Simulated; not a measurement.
Reactions of C₂H₆SSi, SMILES `CC[Si]S`.

Program: an electronic-structure code. Geometries: PBE0-D4/def2-TZVP. ΔE: electronic, gas phase. CCSD(T)/CBS adds triple-zeta CCSD(T) − MP2 to the extrapolated MP2 energy (def2 sets, frozen cores). Small cases extrapolate CCSD(T) itself. DFT in def2-TZVPP. B3LYP here is the variant with VWN-RPA as its local correlation; programs differ in this. No spin–orbit coupling; open shells (•) take unrestricted orbitals. Spin–orbit coupling would lower the free atoms: a little for C, S, Si. For Br outer-core shells are correlated without core-valence functions, so the limit isn't a true one: a few kJ/mol of doubt a bond, and 10 to 20 or more in all where bonds break to atoms. Scalar relativity is left out up to krypton. One conformer a species, not always the lowest.

```json
{"reaction": "`CC[Si]S` + CH₃OH → `CC[Si]OC` + H₂S", "r2SCAN-D4 (kJ/mol)": "-19", "B3LYP-D4 (kJ/mol)": "-27", "HF/CBS(def2) (kJ/mol)": "-30", "CCSD(T)/CBS(def2) (kJ/mol)": "-23"}
{"reaction": "`CC[Si]S` → `[SiH]S` + ethylene", "r2SCAN-D4 (kJ/mol)": "138", "B3LYP-D4 (kJ/mol)": "123", "HF/CBS(def2) (kJ/mol)": "96", "CCSD(T)/CBS(def2) (kJ/mol)": "131"}
{"reaction": "`CC[Si]S` → 2 C• + 6 H• + S• + Si•", "r2SCAN-D4 (kJ/mol)": "3556", "B3LYP-D4 (kJ/mol)": "3550", "HF/CBS(def2) (kJ/mol)": "2622", "CCSD(T)/CBS(def2) (kJ/mol)": "3549"}
{"reaction": "`CC[Si]S` + `B[SiH2]F` → `B[SiH](F)CC` + `[SiH]S`", "r2SCAN-D4 (kJ/mol)": "-16", "B3LYP-D4 (kJ/mol)": "-15", "HF/CBS(def2) (kJ/mol)": "-15", "CCSD(T)/CBS(def2) (kJ/mol)": "-14"}
{"reaction": "`CC[Si]S` + `CCS` → `CCCCS` + `[SiH]S`", "r2SCAN-D4 (kJ/mol)": "24", "B3LYP-D4 (kJ/mol)": "24", "HF/CBS(def2) (kJ/mol)": "15", "CCSD(T)/CBS(def2) (kJ/mol)": "21"}
{"reaction": "`CC[Si]S` + CH₃SH → `CS[Si]S` + ethane", "r2SCAN-D4 (kJ/mol)": "-130", "B3LYP-D4 (kJ/mol)": "-125", "HF/CBS(def2) (kJ/mol)": "-114", "CCSD(T)/CBS(def2) (kJ/mol)": "-121"}
{"reaction": "`CC[Si]S` + H₂ → `CC[SiH]` + H₂S", "r2SCAN-D4 (kJ/mol)": "112", "B3LYP-D4 (kJ/mol)": "103", "HF/CBS(def2) (kJ/mol)": "70", "CCSD(T)/CBS(def2) (kJ/mol)": "102"}
{"reaction": "`CC[Si]S` → `[CH2]` (triplet) + `C[Si]S`", "r2SCAN-D4 (kJ/mol)": "392", "B3LYP-D4 (kJ/mol)": "409", "HF/CBS(def2) (kJ/mol)": "269", "CCSD(T)/CBS(def2) (kJ/mol)": "417"}
{"reaction": "`CC[Si]S` + `O[SiH](Br)O[SiH3]` → `CO[SiH](Br)O[SiH3]` + `C[Si]S`", "r2SCAN-D4 (kJ/mol)": "32", "B3LYP-D4 (kJ/mol)": "29", "HF/CBS(def2) (kJ/mol)": "23", "CCSD(T)/CBS(def2) (kJ/mol)": "37"}
{"reaction": "`CC[Si]S` + NH₃ → `CC[Si]N` + H₂S", "r2SCAN-D4 (kJ/mol)": "-2", "B3LYP-D4 (kJ/mol)": "-5", "HF/CBS(def2) (kJ/mol)": "-12", "CCSD(T)/CBS(def2) (kJ/mol)": "-4"}
```

Largest T1 diagnostic: 0.016, for `[SiH]S`.

Extrapolated directly: `CC[Si]S` → `[SiH]S` + ethylene; `CC[Si]S` → 2 C• + 6 H• + S• + Si•; `CC[Si]S` + CH₃SH → `CS[Si]S` + ethane.

Wall times of runs on species here (2 to 15 atoms): PBE0-D4/def2-TZVPP single point (21 runs), 0.05 to 7 s each on 2 to 4 threads, plus one NVIDIA H100 GPU for one of the runs; r2SCAN-D4/def2-TZVPP single point (21 runs), 0.2 to 10 s each on 2 to 4 threads, plus one NVIDIA H100 GPU for one of the runs; PBE0-D4/def2-TZVP relaxation (21 runs), 0.15 s to 4.5 min each on 2 to 4 threads, plus one NVIDIA H100 GPU for one of the runs; PBE0-D4/def2-TZVP vibrational analysis (18 runs), 0.15 s to 6.8 min each on 2 to 4 threads. They ran on various AMD EPYC, Arm Neoverse and Intel Xeon processors (where recorded). Some hosts and some GPUs were shared, and the program was a development build.
